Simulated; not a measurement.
Results at the PBE0-D4/def2-TZVP geometry: HOMO–LUMO gap (PBE0/def2-TZVPP) 8.31 eV; LUMO energy (PBE/def2-TZVPP) -1.24 eV; LUMO energy (PBE0/def2-TZVPP) -0.22 eV.

Each molecule was computed in one conformer, which needn't be the lowest.

(1) Which molecule gave them?
A. `CBO[SiH](O)F`
B. `SS[SiH]1CO1`
C. `B[Si](F)(Cl)O[SiH3]`
D. `SC1N[SiH2]1`

Answers

(1) A. The others give `SC1N[SiH2]1`: 6.51, -1.26, -0.42; `SS[SiH]1CO1`: 5.87, -2.46, -1.49; `B[Si](F)(Cl)O[SiH3]`: 5.90, -3.88, -2.87.

Wall-clock times of runs on species here: PBE0-D4/def2-TZVP vibrational analysis (2 runs), 2.7 to 2.8 min each. They ran on 2 to 4 threads of Arm Neoverse V1 (where recorded). Some shared hosts; development build.
